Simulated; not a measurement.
Q: Calculated with a radial shooting solver on a logarithmic mesh with Libxc functionals: scalar-relativistic Kohn-Sham, LB94 model potential, spin-polarised, spherical densities, finite nucleus; open shells are filled with parallel spins first (spin-orbit coupling, left out, can overturn this in heavy ions); Fermi nuclear charge, rms radius of each element as measured or else 0.836 A^(1/3) + 0.57 fm. Response by self-consistent Sternheimer equations with the Hartree and adiabatic LDA kernel, the relativistic mass of each level held fixed and spin-orbit coupling left out. For heavy and open-shell atoms this level of theory can miss by tens of per cent. Estimate the static dipole polarisabilities of Db4+ ([Rn] 5f14 6d1) and Db ([Rn] 5f14 6d3 7s2) and the C6 coefficients of the three pairs.

A: alpha = 5.549 and 59.37 bohr^3; C6 = 34.02 (Db4+-Db4+), 126.4 (Db4+-Db), 724.0 (Db-Db) hartree bohr^6.

Timing: of two timed runs behind this, the shorter needed 2.2 s of wall time and the longer 5.3 s, on one thread (processor not recorded).
